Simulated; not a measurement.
All-electron atom: Rf0.5+ in [Rn] 5f14 6d2.5 7s1 (fractional occupations, a model configuration). Method: Dirac Kohn-Sham, PBEsol, spin-unpolarised, spherical densities, finite nucleus; open shells are shared between the two j in proportion to 2j + 1; Fermi nuclear charge, rms radius 5.95 fm (estimated from 0.836 A^(1/3) + 0.57 fm); computed with a radial shooting solver on a logarithmic mesh with Libxc functionals.

Unscreened Slater integrals over Kohn-Sham orbitals (eV). Large and small components are both included.

F0(6d5/2,6d5/2): 8.8982
F2(6d5/2,6d5/2): 4.4543
F4(6d5/2,6d5/2): 2.8723
F0(6d5/2,6d3/2): 9.2945
F2(6d5/2,6d3/2): 4.6492
G2(6d5/2,6d3/2): 4.6299
G4(6d5/2,6d3/2): 2.9930
F0(6d5/2,7s1/2): 8.1421
G2(6d5/2,7s1/2): 3.5309
F0(6d5/2,5f7/2): 11.656
F2(6d5/2,5f7/2): 2.9453
F4(6d5/2,5f7/2): 1.4064
G1(6d5/2,5f7/2): 1.3097
G3(6d5/2,5f7/2): 1.0104
G5(6d5/2,5f7/2): 0.76799
F0(6d3/2,6d3/2): 9.7487
F2(6d3/2,6d3/2): 4.9171
F0(6d3/2,7s1/2): 8.4110
G2(6d3/2,7s1/2): 3.3442
F0(6d3/2,5f7/2): 12.622
F2(6d3/2,5f7/2): 3.4973
G3(6d3/2,5f7/2): 1.3039
G5(6d3/2,5f7/2): 0.98505
F0(7s1/2,7s1/2): 7.6898
F0(7s1/2,5f7/2): 9.8196
G3(7s1/2,5f7/2): 0.44917
F0(5f7/2,5f7/2): 25.806
F2(5f7/2,5f7/2): 12.803
F4(5f7/2,5f7/2): 8.3838
F6(5f7/2,5f7/2): 6.1687

The run behind this needed 0.21 s of wall time on one thread (processor not recorded).
